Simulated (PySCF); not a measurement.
One group Y is varied and pulled off as a radical: Y-Sn(OCH3)3. Gas-phase values, no solvent. Each species was relaxed from one start; no search for lower structures was made at this level. In the def2 sets, heavy atoms carry core potentials. Strings in code marks are SMILES.

The T1 excitation (TDA) from two functionals at the same geometries (PBE0-D3(BJ)/def2-SVP), both in PySCF: PBE-D3(BJ)/def2-SVP and CAM-B3LYP-D3(BJ)/def2-SVP. Excitations are Tamm–Dancoff values on a coarser integration grid. The basis has no diffuse functions, so Rydberg states are missing or too high.

```csv
species,PBE-D3(BJ)/def2-SVP (eV),CAM-B3LYP-D3(BJ)/def2-SVP (eV)
Y = ethyl,4.06,5.18
Y = n-butyl (`CCC[CH2][Sn]([O]C)([O]C)[O]C`),4.07,5.19
Y = tert-butyl,3.91,4.92
Y = vinyl (`C[O][Sn]([CH]=C)([O]C)[O]C`),3.96,4.30
Y = trifluoromethyl,3.80,4.84
Y = cyclopentyl (`C[O][Sn]([O]C)([O]C)[CH]1CCCC1`),3.99,5.01
```

Over these rows, drawn at random from the members with no instability flagged (it was tested for open shells, ions and some series alone), PBE minus CAM-B3LYP-D3(BJ): mean -0.94 eV, from -1.13 eV to -0.33 eV.
